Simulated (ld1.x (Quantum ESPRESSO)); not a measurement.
BP86 TM dataset for Es (Z = 99), scalar-relativistic all-electron reference.

```json
{
 "Element": "einsteinium (Es)",
 "Generator": "ld1.x (Quantum ESPRESSO) 7.5",
 "Type": "norm-conserving Troullier–Martins (Kleinman–Bylander form)",
 "Functional": "BP86",
 "Relativity": "scalar-relativistic",
 "Frozen core": "[Xe] 4f14",
 "Valence charge": "31",
 "Reference configuration": "5d10 5f11 6s2 6p6 6d0 7s1.75 7p0.25",
 "Partial waves": "6p (bound): rc 2.60 bohr; 5d (bound): rc 0.75 bohr; 5f (bound): rc 1.40 bohr; 6s (bound): rc 1.90 bohr",
 "Local potential": "the s channel",
 "Core correction": "a·sin(br)/r model core inside 0.35 bohr"
}
```

Occupied shells without a wave of their own: 7p, 7s. They enter only through the test configuration that unscreens the potential, and ld1.x also counts them in the model core charge.

Question: Estimate the cutoffs (Ry, on a coarse ladder) from which the occupation-weighted sum of valence levels, in a spherical-Bessel basis at the reference potential, stays within 10 and 1 mRy of its value at 400 Ry.

Answer: 300 Ry and over 300 Ry.

Question: Does the potential have ghost states?

Answer: No extra level below or beside the all-electron valence levels (p, d, f, s tested).

Question: Tests: 5d10 5f11 6s2 6p6 6d0 7s2 7p0; 5d10 5f11 6s2 6p6 6d0 7s1 7p0; 5d10 5f11 6s2 6p6 6d0 7s0 7p0; 5d10 5f11 6s2 6p6 6d1 7s1 7p0; 5d10 5f11 6s2 6p6 6d0 7s0 7p2; 5d9 5f11 6s2 6p6 6d0 7s2 7p0; 5d10 5f10 6s2 6p6 6d1 7s1 7p0. Which has the largest error in its energy relative to the reference configuration, and how large is it?

Answer: 5d10 5f11 6s2 6p6 6d0 7s0 7p0, with -3033 meV (all-electron minus pseudo) on +18.55 eV.

ld1.x takes every shell without a wave as core, so the model core holds the 7p, 7s electrons as well and exchange and correlation see them twice. This cancels in the reference configuration, but the file is broken for other ones, and its errors say nothing about a proper core correction.

The run behind this took 2.8 s (wall time) on one thread (processor not recorded).
